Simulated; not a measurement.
Computed with an electronic-structure code on PBE0-D4/def2-TZVP structures; ΔE is electronic, products minus reactants. CBS: MP2 limit from def2 TZ/QZ plus the TZ coupled-cluster correction, frozen cores. This one scheme is used for every species. Functionals use def2-TZVPP. B3LYP here is the variant with VWN-RPA as its local correlation; programs differ in this. One conformer a species, not always the lowest. Close contacts that the SMILES don't draw, and that count in the energies: N···B 1.76 Å in `B/C=[N]\[AlH][SiH3]`.

Consider the hydrogenolysis of a C–B bond: `B/C=[N]\[AlH][SiH3]` + H₂ → `C=[N][AlH][SiH3]` + BH₃.

```json
{"level": "PBE-D4", "ΔE (kJ/mol)": "44.9", "difference from CCSD(T)/CBS": "22.4"}
{"level": "r2SCAN-D4", "ΔE (kJ/mol)": "36.2", "difference from CCSD(T)/CBS": "13.7"}
{"level": "PBE0-D4", "ΔE (kJ/mol)": "33.1", "difference from CCSD(T)/CBS": "10.6"}
{"level": "B3LYP-D4", "ΔE (kJ/mol)": "7.3", "difference from CCSD(T)/CBS": "-15.2"}
{"level": "ωB97M-V", "ΔE (kJ/mol)": "23.5", "difference from CCSD(T)/CBS": "1.0"}
{"level": "B2PLYP", "ΔE (kJ/mol)": "7.3", "difference from CCSD(T)/CBS": "-15.2"}
{"level": "PBE", "ΔE (kJ/mol)": "38.0", "difference from CCSD(T)/CBS": "15.5"}
{"level": "MP2/def2-TZVPP", "ΔE (kJ/mol)": "32.4", "difference from CCSD(T)/CBS": "9.9"}
{"level": "SCS-MP2/def2-TZVPP", "ΔE (kJ/mol)": "13.0", "difference from CCSD(T)/CBS": "-9.5"}
{"level": "CCSD/def2-TZVPP", "ΔE (kJ/mol)": "5.4", "difference from CCSD(T)/CBS": "-17.1"}
{"level": "CCSD(T)/def2-TZVPP", "ΔE (kJ/mol)": "19.6", "difference from CCSD(T)/CBS": "-2.9"}
{"level": "HF/def2-QZVPP", "ΔE (kJ/mol)": "-61.1", "difference from CCSD(T)/CBS": "-83.6"}
{"level": "SCS-MP2/def2-QZVPP", "ΔE (kJ/mol)": "14.5", "difference from CCSD(T)/CBS": "-8.0"}
{"level": "HF/CBS(def2)", "ΔE (kJ/mol)": "-61.1", "difference from CCSD(T)/CBS": "-83.6"}
{"level": "MP2/CBS(def2)", "ΔE (kJ/mol)": "35.3", "difference from CCSD(T)/CBS": "12.8"}
{"level": "CCSD/CBS(def2)", "ΔE (kJ/mol)": "8.3", "difference from CCSD(T)/CBS": "-14.2"}
{"level": "CCSD(T)/CBS", "ΔE (kJ/mol)": "22.5", "difference from CCSD(T)/CBS": "0"}
```

Largest T1 diagnostic among the species: 0.016.

The D4 term adds +11.1 kJ/mol with B3LYP and +5.9 kJ/mol with PBE0; it sums over pairs of atoms, weighted by their polarisabilities, and B3LYP, whose exchange is more repulsive, gets the larger term. From PBE to PBE0 (25 % exact exchange), in def2-TZVPP and without D4, ΔE moves by −10.8 kJ/mol.

CCSD(T)/CBS has its own doubt, a few kJ/mol and more with outer-core shells, so smaller differences from it don't rank the levels.

Wall-clock times of runs on species here (2 to 12 atoms): B97M-V/def2-TZVPP single point (3 runs), 0.15 to 9 s each on 2 threads; PBE0-D4/def2-TZVPP single point (4 runs), 0.05 to 3.5 s each on 2 to 4 threads; r2SCAN-D4/def2-TZVPP single point (4 runs), 0.2 to 6 s each on 2 to 4 threads; PBE0-D4/def2-TZVP vibrational analysis (3 runs), 0.15 s to 2.1 min each on 2 threads; PBE0-D4/def2-TZVP relaxation (4 runs), 0.15 s to 3.9 min each on 2 to 4 threads; MP2/def2-QZVPP single point (2 runs), 20 to 28 s each on 2 to 4 threads. They ran on Arm Neoverse V1 or Intel Xeon 6975P-C (where recorded). Some hosts were shared, and the program was a development build.
